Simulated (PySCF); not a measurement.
Choosing a molecule for a target property.

Each SMILES stands for a single optimised conformer of the isolated species, non-relativistic unless stated. Electronic properties by PySCF.

Dipoles, sizes and rotational constants follow the conformer. The torsions of the flexible species, by atom-mapped SMILES:
- `[CH3:1][CH2:2][C@H:3]([CH3:4])[N:5]1[CH2:6][CH2:7]1`: C1–C2–C3–C4 -63°, C2–C3–N5–C6 -83°
- `[SiH3:1][S:2][C@H:3]1[CH2:4][CH2:5][SiH2:6]1`: Si1–S2–C3–C4 -79°

The conformers of `CC1(C)CCCN1` aren't listed.

(1) Wanted: electronic spatial extent ⟨r²⟩ about the centre of nuclear charge between 400 bohr² and 700 bohr² (wB97X-D/def2-SVPD) and static isotropic polarisability below 100 au (wB97X-D/def2-SVPD), at PBE0-D3(BJ)/def2-SVP geometries. Which candidate meets both?
A. `CC[C@H](C)N1CC1` (C6H13N)
B. `[SiH3]S[C@H]1CC[SiH2]1` (C3H10SSi2)
C. `Cc1cccs1` (C5H6S)
D. `[SiH3][Be][SiH3]` (BeH6Si2)
E. `BO` (BH3O)

(2) Wanted: HOMO–LUMO gap between 10 eV and 10.7 eV (wB97X-D/def2-SVPD) and HOMO energy above -9 eV (wB97X-D/def2-SVPD), at PBE0-D3(BJ)/def2-SVP geometries. Which candidate meets both?
A. `[SiH3][Be][SiH3]` (BeH6Si2)
B. `CC1(C)CCCN1` (C6H13N)
C. `[C@H](C)(CC)N1CC1` (C6H13N)
D. `Cc1cccs1` (C5H6S)
E. `BO` (BH3O)

(3) Wanted: vertical ionisation energy below 8.76 eV (ΔSCF wB97X-D/def2-SVPD) and dipole moment below 1.8 D (wB97X-D/def2-SVPD), at PBE0-D3(BJ)/def2-SVP geometries. Which candidate meets both?
A. `C1CN1[C@H](CC)C` (C6H13N)
B. `c1c(scc1)C` (C5H6S)
C. `[SiH3]S[C@H]1CC[SiH2]1` (C3H10SSi2)
D. `OB` (BH3O)

(4) Wanted: smallest rotational constant above 10 GHz (PBE0-D3(BJ)/def2-SVP) and lowest triplet excitation (Tamm–Dancoff) above 4.5 eV (TDA wB97X-D/def2-SVPD), at PBE0-D3(BJ)/def2-SVP geometries. Which candidate meets both?
A. `c1c(scc1)C` (C5H6S)
B. `[SiH3]S[C@H]1CC[SiH2]1` (C3H10SSi2)
C. `OB` (BH3O)
D. `C1CN1[C@H](CC)C` (C6H13N)

## Answers

(1) C. Computed values:
| species | electronic spatial extent ⟨r²⟩ about the centre of nuclear charge | static isotropic polarisability |
| --- | --- | --- |
| BO (BH3O) | 76 bohr² | 21.3 au |
| Cc1cccs1 (C5H6S) | 633 bohr² | 75.1 au |
| [SiH3][Be][SiH3] (BeH6Si2) | 776 bohr² | 82.1 au |
| CC[C@H](C)N1CC1 (C6H13N) | 950 bohr² | 80.3 au |
| [SiH3]S[C@H]1CC[SiH2]1 (C3H10SSi2) | 1251 bohr² | 108.7 au |

(2) B. Computed values:
```
                   species  HOMO–LUMO gap  HOMO energy
[SiH3][Be][SiH3] (BeH6Si2)        9.19 eV     -9.36 eV
          Cc1cccs1 (C5H6S)        9.70 eV     -8.37 eV
      CC1(C)CCCN1 (C6H13N)       10.32 eV     -8.05 eV
[C@H](C)(CC)N1CC1 (C6H13N)       11.10 eV     -8.64 eV
                 BO (BH3O)       12.33 eV    -10.82 eV
```

(3) B. Computed values:
```
                           species  vertical ionisation energy  dipole moment
                c1c(scc1)C (C5H6S)                     8.52 eV         0.73 D
[SiH3]S[C@H]1CC[SiH2]1 (C3H10SSi2)                     8.69 eV         1.95 D
          C1CN1[C@H](CC)C (C6H13N)                     8.83 eV         1.08 D
                         OB (BH3O)                    11.86 eV         1.59 D
```

(4) C. Computed values:
```csv
species,smallest rotational constant,lowest triplet excitation (Tamm–Dancoff)
[SiH3]S[C@H]1CC[SiH2]1 (C3H10SSi2),1.032 GHz,5.23 eV
C1CN1[C@H](CC)C (C6H13N),1.376 GHz,7.02 eV
c1c(scc1)C (C5H6S),1.986 GHz,3.72 eV
OB (BH3O),26.023 GHz,6.01 eV
```

Wall time of the runs with 5 to 20 atoms in the input: TDDFT wB97X-D/def2-SVPD (6 runs), 3.1 s to 1.9 min each; PBE0-D3(BJ)/def2-SVP geometry optimisation (4 runs), 2 s to 1.9 min each. They ran on one thread of various Arm Neoverse processors (where recorded). This isn't a like-for-like benchmark. Some hosts were shared with other jobs, which can slow a run.
